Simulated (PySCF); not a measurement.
Species: Ga(NMe3)2H3, C6H21GaN2.
Geometry (PBE0-D3(BJ)/def2-SVP, Å), atoms numbered from 1 in this order:
```
atom  x, y, z in Å
Ga1   -0.0038   -0.0064   -0.0018
N2    -0.0027   -0.0053    2.3264
C3     0.6402    1.2240    2.7576
C4    -1.3881   -0.0608    2.7606
C5     0.7379   -1.1759    2.7645
H6     0.6823    1.3029    3.8624
H7     0.0871    2.0863    2.3589
H8     1.6642    1.2619    2.3591
H9    -1.9335    0.8049    2.3588
H10   -1.8588   -0.9731    2.3678
H11   -1.4745   -0.0583    3.8656
H12    0.2597   -2.0830    2.3679
H13    1.7629   -1.1303    2.3701
H14    0.7810   -1.2473    3.8697
N15    0.0082    0.0011   -2.3307
C16    0.7658    1.1647   -2.7574
C17    0.6384   -1.2334   -2.7655
C18   -1.3741    0.0763   -2.7707
H19    0.8155    1.2430   -3.8619
H20    1.7882    1.1035   -2.3583
H21    0.2970    2.0750   -2.3570
H22    1.6593   -1.2871   -2.3611
H23    0.0721   -2.0916   -2.3765
H24    0.6862   -1.3058   -3.8705
H25   -1.9339   -0.7818   -2.3722
H26   -1.8340    0.9948   -2.3796
H27   -1.4560    0.0758   -3.8761
H28    1.5928   -0.0183    0.0014
H29   -0.7931    1.3815   -0.0028
H30   -0.8159   -1.3807   -0.0060
```

Computed at PBE0/pcSseg-1 (pcSseg-2 on Ga) (PySCF, non-relativistic), with Q(69Ga) = 0.171 b, Q(14N) = 0.02044 b: Ga1, 69Ga (I = 3/2): χzz = 91.22 MHz, η = 0.004; N2, 14N (I = 1): χzz = -4.801 MHz, η = 0.001.

Question: Where would the pure quadrupole (NQR) lines of 69Ga at Ga1 fall for the rigid, isolated species?

Answer: From ν = (|χ|/2)√(1 + η²/3): ν = 45.61 MHz (gallium bonded to 2 N and 3 H).

Question: Find the zero-field quadrupole resonance frequencies of 14N at N2.

Answer: From ν± = (3/4)|χ|(1 ± η/3) and ν0 = |χ|η/2: ν+ 3.602 MHz, ν− 3.600 MHz, ν0 0.002 MHz (nitrogen bonded to 3 C and Ga).

In a crystal, neighbours and librations shift these lines. The calculation is non-relativistic, for gallium too. A larger basis could move these couplings by a tenth or more.

Timing: the PBE0/pcSseg-1 Ga:pcSseg-2 NMR shielding run behind this (30 atoms in its input) took 56 s (wall time) on 2 threads of Intel Xeon 6975P-C, with a peak memory of 2.3 GiB. The host was shared with other jobs, which can slow a run.
